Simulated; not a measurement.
`F[SiH2]O[SiH3]` + `[AlH2][SH]` → `F[SiH2][S][AlH2]` + `O[SiH3]` at 400 K and 1 bar (ligand exchange at the Si–O bond).

Program: an electronic-structure code. Geometries: PBE0-D4/def2-TZVP. ΔE: electronic, gas phase. CCSD(T)/CBS is the MP2 limit (def2-TZVPP, def2-QZVPP) plus CCSD(T) − MP2 in def2-TZVPP, frozen cores. This one scheme is used for every species. Each species was taken in one conformer, which may not be the lowest.

| species | CCSD(T)/CBS energy (Eh) | H − E (kJ/mol) | S (J/(mol·K)) |
| --- | --- | --- | --- |
| `F[SiH2]O[SiH3]` | -756.28164 | 162.5 | 380.9 |
| `[AlH2][SH]` | -641.61836 | 79.4 | 287.5 |
| `F[SiH2][S][AlH2]` | -1031.18703 | 127.0 | 380.9 |
| `O[SiH3]` | -366.69042 | 120.0 | 276.4 |

H − E and S are ideal-gas, rigid-rotor, harmonic terms from PBE0-D4/def2-TZVP, for one conformer and one mirror image of each species. 1 Eh = 2625.50 kJ/mol, R = 8.31446 J/(mol·K).

**Question.** By hand: ΔE, ΔH, ΔS and ΔG.

**Answer.** ΔE = (-1031.18703) + (-366.69042) − (-756.28164) − (-641.61836) = 0.02255 Eh = 59.2 kJ/mol. Δ(H − E) = 127.0 + 120.0 − 162.5 − 79.4 = 5.1, so ΔH = 64.3 kJ/mol. ΔS = 380.9 + 276.4 − 380.9 − 287.5 = -11.1 J/(mol·K). ΔG = 64.3 − 400 × (-11.1)/1000 = 68.7 kJ/mol.

**Question.** By hand: the equilibrium constant, and the temperature at which ΔG would vanish if ΔH and ΔS stayed fixed.

**Answer.** log₁₀ K = −ΔG/(RT ln 10) = -9.0. ΔH and −TΔS have one sign here, so there is no such temperature.

The number of gas molecules stays the same, so ΔS is small and ΔH decides. A doubt of 5 kJ/mol in ΔE shifts log₁₀ K by 0.7 here. Other conformers and mirror images would add mixing entropy, several J/(mol·K) or more a flexible species. Modes under 60 cm⁻¹, often nearly free rotors, make the harmonic entropy too high. These are equilibria of isolated gas molecules and say nothing of rates. Largest T1 diagnostic: 0.012 (customary marks: 0.02 for closed shells, 0.045 for open ones).

ΔS is within the doubt of such terms, so its sign, and with it that verdict, could turn.

Wall times of runs on species here (5 to 9 atoms): PBE0-D4/def2-TZVPP single point (4 runs), 1 to 3.8 s each; MP2/def2-QZVPP single point (3 runs), 4.3 to 23 s each; PBE0-D4/def2-TZVP relaxation (4 runs), 6 to 56 s each; CCSD(T)/def2-TZVPP single point (4 runs), 5.5 to 76 s each; CCSD(T)/def2-QZVPP single point, 59 s; PBE0-D4/def2-TZVP vibrational analysis (4 runs), 22 s to 2.2 min each. They ran on 2 threads of Arm Neoverse V1 (where recorded). Some hosts were shared, and the program was a development build.
